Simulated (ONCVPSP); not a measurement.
What one change does to a pseudopotential (uranium, ONCV)

U, optimised norm-conserving Vanderbilt (ONCV), made with ONCVPSP 4.0.1 (PBE, scalar-relativistic). Core [Xe] 4f14 5d10, reference 5f3 6s2 6p6 6d1 7s1.5 (charge +0.5). Waves: 6s+7s: rc 2.05 bohr, ncon 5, nbas 10, qcut 4.5 1/bohr, 2 projectors; 6p: rc 3.10 bohr, ncon 4, nbas 7, qcut 3.7 1/bohr, 2 projectors, debl 1.5 Ha; 6d: rc 4.00 bohr, ncon 3, nbas 7, qcut 3.8 1/bohr, 3 projectors, debl 2.8 Ha; 5f: rc 2.05 bohr, ncon 4, nbas 9, qcut 9.1 1/bohr, 2 projectors, debl 0.9 Ha. Local part: polynomial inside 1.95 bohr (lpopt 1, dvloc0 1 Ha). Core correction: polynomial model core, fcfact 0.55.

All-electron outer shells of the reference configuration (PBE, scalar-relativistic, ld1.x):

```tsv
shell	level (eV)	outermost node (bohr)	outermost maximum (bohr)
5d	-101.87	0.43	0.80
6s	-50.76	0.78	1.35
6p	-26.14	0.89	1.61
7s	-6.68	1.75	3.42
5f	-6.23	0.44	1.05
6d	-4.99	1.07	2.38
```

Change: f: rc 2.48.

Cutoffs: the cutoffs (Ha) at which the residual kinetic energy of the hardest occupied pseudo-wave falls to 1 and 0.1 mHa per electron; they do not see the model core or the augmentation charge, which bear on the density cutoff. Errors are all-electron minus pseudo energies relative to the spin-unpolarised reference configuration.

Predict the effect on cutoff, ghosts and configuration errors.

The potential gets softer (30 Ha and 64 Ha → 26 Ha and 64 Ha); the number of tests with a reliable result goes from 4 to 3; the errors of the 3 common tests hardly move; neither file shows a bound ghost. A larger radius leaves more room for a smooth pseudo-wave, so fewer plane waves are needed.

| quantity | base | changed |
| --- | --- | --- |
| cutoff, loose | 30 Ha | 26 Ha |
| cutoff, tight | 64 Ha | 64 Ha |
| loose cutoff by channel | s 15 Ha, p 4.8 Ha, d 4.3 Ha, f 30 Ha | s 15 Ha, p 4.8 Ha, d 4.3 Ha, f 26 Ha |
| bound ghosts | none | none |
| GHOST(+) flags under 300 eV | s at 113.3 eV | s at 113.3 eV |
| tests with a reliable result | 4 of 4 | 3 of 4 |
| error for 5f3 6s2 6p6 6d1 7s2, meV [ΔE -2.72 eV] | +1.6 | +1.6 |
| error for 5f3 6s2 6p6 6d1 7s1, meV [ΔE 3.99 eV] | -2.3 | -2.3 |
| error for 5f3 6s2 6p6 6d1 7s0, meV [ΔE 16.03 eV] | -11 | -11 |
| s: phases at 2.08 bohr within 0.05 rad from the reference energy up to (Ha; the scan ends near 5) | 3.5 | 3.5 |
| p: phases at 3.14 bohr within 0.05 rad from the reference energy up to (Ha; the scan ends near 5) | 2.5 | 2.5 |
| d: phases at 4.07 bohr within 0.05 rad from the reference energy up to (Ha; the scan ends near 5) | 0.4 | 0.4 |
| rms error of d²Exc/dni dnj with the model core, mHa | 1.16 | 1.53 |

The phases are scanned on a grid, which can step over a narrow ghost, so a range of agreement may be shorter than given.

Of two timed runs behind this, the shorter took 9.4 s of wall time and the longer 9.7 s, on one thread (processor not recorded).
